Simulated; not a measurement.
Rb V, configuration [Ar] 3d10 4s2 4p3 (the NIST ground configuration). All-electron calculation, non-relativistic Kohn-Sham, LDA (Slater exchange, Perdew-Wang correlation), spin-polarised, spherical densities, point nucleus; open shells are filled with parallel spins first (spin-orbit coupling, left out, can overturn this in heavy ions); relativity is left out, which matters for an element this heavy. Program: a radial shooting solver on a logarithmic mesh with Libxc functionals.

Radial electron density D(r) = 4 pi r^2 rho(r):

r (bohr)  D(r) (e/bohr)   spin D(r)
0.002982          3.135  -0.0000590
0.003389          3.929  -0.0000702
0.003852          4.905  -0.0000816
0.004378          6.094  -0.0000913
0.005016          7.631  -0.0000964
0.005701          9.372  -0.0000904
0.006479          11.43  -0.0000645
0.007423          13.99  0.00000223
0.008437          16.78    0.000128
0.009589          19.91    0.000355
0.0109            23.36    0.000745
0.01249           27.29     0.00144
0.01419           31.12     0.00251
0.01613           34.91     0.00418
0.01833           38.45     0.00675
0.021             41.67      0.0109
0.02387           43.91      0.0167
0.02713           45.19      0.0251
0.03083           45.37      0.0369
0.03533           44.40      0.0540
0.04015           42.64      0.0754
0.04563           40.54       0.102
0.05228           38.63       0.137
0.05942           37.87       0.173
0.06753           38.67       0.208
0.07676           41.22       0.239
0.08794           45.47       0.257
0.09995           49.95       0.252
0.1136            53.55       0.219
0.1291            54.94       0.160
0.1479            53.09      0.0797
0.1681            48.38      0.0109
0.1911            42.06     -0.0194
0.2189            35.81      0.0231
0.2488            32.34       0.146
0.2828            32.10       0.327
0.3214            34.47       0.509
0.3682            37.67       0.617
0.4185            38.97       0.576
0.4756            37.10       0.396
0.5406            32.03       0.156
0.6193            24.57    -0.00935
0.7039            17.49      0.0705
0.8               11.87       0.451
0.9093            8.296        1.08
1.042             6.401        1.84
1.184             5.594        2.39
1.346             4.960        2.60
1.542             4.035        2.37
1.752             2.936        1.85
1.991             1.845        1.23
2.263            0.9839       0.691
2.593            0.4135       0.305
2.947            0.1488       0.115
3.35            0.04289      0.0344
3.807          0.009673     0.00808
4.362          0.001473     0.00128
4.957         0.0001825    0.000164

D(r) has 3 maxima, at r = 0.0296, 0.129, 0.415 bohr, and minima at 0.0599, 0.267 bohr, inside which lie 2.08, 11.12 electrons.

Time and hardware: the run behind this took 0.16 s on one thread (processor not recorded).
